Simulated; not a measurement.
Total energies of fac-Mo(C2H4)3(CO)3 (C₉H₁₂MoO₃) from the program at PBE-D4/def2-TZVP, gas phase (1 Eh = 27.2114 eV = 2625.5 kJ/mol). The reference geometry is relaxed at PBE-D4/def2-SVP.

```xyz
25

Mo    0.0151    0.4103   -0.3101
C     0.6687    0.1147    1.9964
C     1.7847    0.6791    1.3899
H    -0.0140    0.7440    2.5877
H     0.6309   -0.9659    2.2008
H     2.6422    0.0606    1.0840
H     1.9893    1.7576    1.4736
C    -1.0217    0.6867   -1.9815
O    -1.6183    0.8948   -2.9624
C    -1.8221   -0.9628    0.4465
C    -2.2174    0.3369    0.7404
H    -2.2124   -1.4677   -0.4506
H    -1.4239   -1.6176    1.2362
H    -2.1238    0.7456    1.7580
H    -2.9041    0.8833    0.0756
C     1.5970    1.1189   -1.2798
O     2.4972    1.5619   -1.8755
C     1.0552   -1.7637   -0.4694
C     0.4115   -1.5976   -1.6901
H     2.1389   -1.5871   -0.3896
H     0.6067   -2.3879    0.3181
H    -0.5639   -2.0669   -1.8894
H     0.9669   -1.2701   -2.5824
C    -0.4228    2.2880    0.1669
O    -0.6599    3.4050    0.4066
```

```
                state                    geometry  energy (Eh)
     charge 0 singlet                   reference   -643.71436
     charge 1 doublet                   reference   -643.42772
     charge 1 doublet  relaxed at PBE-D4/def2-SVP   -643.44147
     charge 0 triplet  relaxed at PBE-D4/def2-SVP   -643.61242
free Mo atom (septet)                           –    -68.12409
free C atom (triplet)                           –    -37.79597
free H atom (doublet)                           –     -0.49962
free O atom (triplet)                           –    -75.00967
```

In the def2 sets Mo takes a core potential; there is no spin–orbit coupling.

Question: Work out the vertical ionisation energy to the doublet.

Answer: E(charge 1 doublet) − E(charge 0 singlet) = -643.42772 − (-643.71436) = 0.28664 Eh = 7.80 eV. For comparison, −ε of the highest occupied level is 5.45 eV at this level, 2.35 eV less.

Question: How much does the charge 1 doublet relax, and what is the adiabatic ionisation energy?

Answer: Relaxation: -643.42772 − (-643.44147) = 0.01375 Eh = 0.37 eV. Adiabatic ionisation energy: 0.27289 Eh = 7.43 eV, without zero-point energy. 

Question: Which of the charge 0 states is lowest, and how far above it are the others?

Answer: The singlet. triplet: -643.61242 − (-643.71436) = 0.10194 Eh = 267.6 kJ/mol. A quintet, which d6 allows, wasn't run and may lie lower.

Question: What is the binding energy per atom against free atoms?

Answer: Atoms: 1 × (-68.12409) + 9 × (-37.79597) + 12 × (-0.49962) + 3 × (-75.00967) = -639.31227 Eh. Binding: -639.31227 − (-643.71436) = 4.40209 Eh = 119.79 eV, or 4.79 eV for each of 25 atoms (no zero-point energy, no counterpoise term).

Time and hardware: 4 timed runs behind this (PBE-D4/def2-TZVP single point; inputs of 25 atoms) needed 64 s to 1.8 min of wall time each, on 4 threads of Intel Xeon at 2.5 GHz. Launch command: `dft run in.yaml --threads 4 --pin off --events-out ev --progress --plain --max-ram 9574MiB`. The hosts were shared, and the program was a development build.
